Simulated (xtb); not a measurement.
xtb input (GFN2-xTB):

```bash
xtb mol.xyz --gfn 2 --sp --chrg 2 --uhf 1
```
mol.xyz:
```
3

Al     0.00000000     0.00000000     0.00000000
H      0.00000000     0.00000000     1.54907623
H     -0.00000000    -0.00000000    -1.54907623
```

Output:

```
           -------------------------------------------------
          |                Calculation Setup                |
           -------------------------------------------------

           -------------------------------------------------
          |                 G F N 2 - x T B                 |
           -------------------------------------------------

        Reference                      10.1021/acs.jctc.8b01176
      * Hamiltonian:
        H0-scaling (s, p, d)           1.850000    2.230000    2.230000
        zeta-weighting                 0.500000
      * Dispersion:
        s8                             2.700000
        a1                             0.520000
        a2                             5.000000
        s9                             5.000000
      * Repulsion:
        kExp                           1.500000    1.000000
        rExp                           1.000000
      * Coulomb:
        alpha                          2.000000
        third order                    shell-resolved
        anisotropic                    true
        a3                             3.000000
        a5                             4.000000
        cn-shift                       1.200000
        cn-exp                         4.000000
        max-rad                        5.000000

          ...................................................
          :                      SETUP                      :
          :.................................................:
          :  # basis functions                  12          :
          :  # atomic orbitals                  11          :
          :  # shells                            5          :
          :  # electrons                         3          :
          :  max. iterations                   250          :
          :  Hamiltonian                  GFN2-xTB          :
          :  restarted?                      false          :
          :  GBSA solvation                  false          :
          :  PC potential                    false          :
          :  electronic temp.          300.0000000     K    :
          :  accuracy                    1.0000000          :
          :  -> integral cutoff          0.2500000E+02      :
          :  -> integral neglect         0.1000000E-07      :
          :  -> SCF convergence          0.1000000E-05 Eh   :
          :  -> wf. convergence          0.1000000E-03 e    :
          :  Broyden damping             0.4000000          :
          :  net charge                          2          :
          :  unpaired electrons                  1          :
          ...................................................

 iter      E             dE          RMSdq      gap      omega  full diag
   1     -0.7200586 -0.720059E+00  0.368E+01    2.25       0.0  T
   2     -0.7232314 -0.317284E-02  0.243E+01    2.14       1.0  T
   3     -0.7245220 -0.129061E-02  0.189E+00    2.26       1.0  T
   4     -0.7245641 -0.421427E-04  0.758E-01    2.27       1.0  T
   5     -0.7246067 -0.426045E-04  0.232E-02    2.28       2.5  T
   6     -0.7246068 -0.171784E-07  0.142E-02    2.28       4.1  T
   7     -0.7246068 -0.309498E-08  0.597E-04    2.28      96.8  T
   8     -0.7246068 -0.663614E-11  0.328E-05    2.28    1760.9  T

   *** convergence criteria satisfied after 8 iterations ***

         #    Occupation            Energy/Eh            Energy/eV
      -------------------------------------------------------------
         1        2.0000           -1.1018127             -29.9818
         2        1.0000           -0.9903893             -26.9499 (HOMO)
         3                         -0.9066710             -24.6718 (LUMO)
         4                         -0.8339946             -22.6941
         5                         -0.8339946             -22.6941
         6                         -0.8046430             -21.8954
         7                         -0.8046430             -21.8954
       ...                                ...                  ...
        11                          0.8879140              24.1614
      -------------------------------------------------------------
                  HL-Gap            0.0837183 Eh            2.2781 eV
             Fermi-level           -0.9973156 Eh          -27.1383 eV

 SCC (total)                   0 d,  0 h,  0 min,  0.003 sec
 SCC setup                      ...        0 min,  0.000 sec (  4.613%)
 Dispersion                     ...        0 min,  0.000 sec (  1.941%)
 classical contributions        ...        0 min,  0.000 sec (  1.011%)
 integral evaluation            ...        0 min,  0.000 sec ( 13.810%)
 iterations                     ...        0 min,  0.002 sec ( 58.340%)
 molecular gradient             ...        0 min,  0.000 sec ( 10.167%)
 printout                       ...        0 min,  0.000 sec (  9.439%)

         :::::::::::::::::::::::::::::::::::::::::::::::::::::
         ::                     SUMMARY                     ::
         :::::::::::::::::::::::::::::::::::::::::::::::::::::
         :: total energy              -0.712016549000 Eh    ::
         :: gradient norm              0.043097193648 Eh/a0 ::
         :: HOMO-LUMO gap              2.278091764832 eV    ::
         ::.................................................::
         :: SCC energy                -0.724606773182 Eh    ::
         :: -> isotropic ES            0.607267807918 Eh    ::
         :: -> anisotropic ES         -0.029625932791 Eh    ::
         :: -> anisotropic XC         -0.010575612803 Eh    ::
         :: -> dispersion             -0.000144675022 Eh    ::
         :: repulsion energy           0.012590224182 Eh    ::
         :: add. restraining           0.000000000000 Eh    ::
         :: total charge               2.000000000000 e     ::
         :::::::::::::::::::::::::::::::::::::::::::::::::::::

           -------------------------------------------------
          |                Property Printout                |
           -------------------------------------------------

    * Orbital Energies and Occupations

         #    Occupation            Energy/Eh            Energy/eV
      -------------------------------------------------------------
         1        2.0000           -1.1018127             -29.9818
         2        1.0000           -0.9903893             -26.9499 (HOMO)
         3                         -0.9066710             -24.6718 (LUMO)
         4                         -0.8339946             -22.6941
         5                         -0.8339946             -22.6941
         6                         -0.8046430             -21.8954
         7                         -0.8046430             -21.8954
         8                         -0.7594467             -20.6656
         9                         -0.7594467             -20.6656
        10                         -0.1990668              -5.4169
        11                          0.8879140              24.1614
      -------------------------------------------------------------
                  HL-Gap            0.0837183 Eh            2.2781 eV
             Fermi-level           -0.9973156 Eh          -27.1383 eV

     #   Z          covCN         q      C6AA      α(0)
     1  13 Al       1.762     1.168   155.692    30.487
     2   1 H        0.881     0.416     0.450     1.050
     3   1 H        0.881     0.416     0.450     1.050

 Mol. C6AA /au·bohr⁶  :        188.362306
 Mol. C8AA /au·bohr⁸  :      15994.192772
 Mol. α(0) /au        :         32.586345

Wiberg/Mayer (AO) data.
largest (>0.10) Wiberg bond orders for each atom

 ---------------------------------------------------------------------------
     #   Z sym  total        # sym  WBO       # sym  WBO       # sym  WBO
 ---------------------------------------------------------------------------
Note: The following floating-point exceptions are signalling: IEEE_DENORMAL
normal termination of xtb
     1  13 Al   1.354 --     3 H    0.677     2 H    0.677
     2   1 H    0.753 --     1 Al   0.677
     3   1 H    0.753 --     1 Al   0.677
 ---------------------------------------------------------------------------

Topologies differ in total number of bonds
Writing topology from bond orders to xtbtopo.mol

molecular dipole:
                 x           y           z       tot (Debye)
 q only:        0.000       0.000       0.000
   full:        0.000       0.000       0.000       0.000
molecular quadrupole (traceless):
                xx          xy          yy          xz          yz          zz
 q only:       -3.566       0.000      -3.566       0.000       0.000       7.132
  q+dip:       -4.405       0.000      -4.405      -0.000       0.000       8.809
   full:       -1.217      -0.000      -1.217      -0.000       0.000       2.433

           -------------------------------------------------
          | TOTAL ENERGY               -0.712016549000 Eh   |
          | GRADIENT NORM               0.043097193648 Eh/α |
          | HOMO-LUMO GAP               2.278091764832 eV   |
           -------------------------------------------------

------------------------------------------------------------------------
------------------------------------------------------------------------
 total:
 SCF:
```
